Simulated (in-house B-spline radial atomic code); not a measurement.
A radial electron density 4πr²n(r) was computed for an atom or ion in its tabulated ground configuration with a B-spline radial code for spherical atoms; method: Dirac-Kohn-Sham LC-wPBE, spherical fractional occupations, exact exchange averaged over the configuration. Columns: r (bohr), 4πr²n(r) (electrons per bohr), bar.

```
0.000202    3.931 #
0.000251    5.437 #
0.000311    7.409 ##
0.000386    10.03 ##
 0.00048     13.5 ###
0.000596    17.99 ####
0.000739    23.73 #####
0.000918     31.1 #######
 0.00114    40.34 #########
 0.00141    51.46 ############
 0.00176     65.4 ###############
 0.00218    81.03 ##################
 0.00271    98.67 ######################
 0.00336    116.9 ##########################
 0.00417    134.5 ##############################
 0.00518    149.2 ##################################
 0.00643    158.5 ####################################
 0.00798    160.7 ####################################
  0.0099    155.8 ###################################
  0.0123    146.6 #################################
  0.0153    139.8 ################################
  0.0189    142.5 ################################
  0.0235    158.3 ####################################
  0.0292    180.9 #########################################
  0.0363    194.8 ############################################
   0.045    187.8 ##########################################
  0.0559    167.2 ######################################
  0.0694    159.5 ####################################
  0.0861    177.5 ########################################
   0.107    192.9 ############################################
   0.133    169.9 ######################################
   0.165    131.4 ##############################
   0.204    127.6 #############################
   0.254    143.7 ################################
   0.315    123.5 ############################
   0.391    77.02 #################
   0.486    52.76 ############
   0.603    48.99 ###########
   0.748    40.07 #########
   0.929    27.07 ######
    1.15    18.15 ####
    1.43    11.23 ###
    1.78    5.127 #
    2.21    1.498 
    2.74   0.2564 
     3.4  0.02241 
    4.22 0.0008463 
    5.24 1.164e-05
```

Problem. Which atom or ion is it?
A. Es7+
B. Bk6+
C. Es6+
D. No7+

Solution. C. The area under the curve, ∫4πr²n dr = ∫r·4πr²n d(ln r) on this logarithmic grid, is 93 electrons, which only this option has. The configuration is [Rn] 5f7.

Timing: the run behind this took 9.9 s of wall time on one thread (processor not recorded).
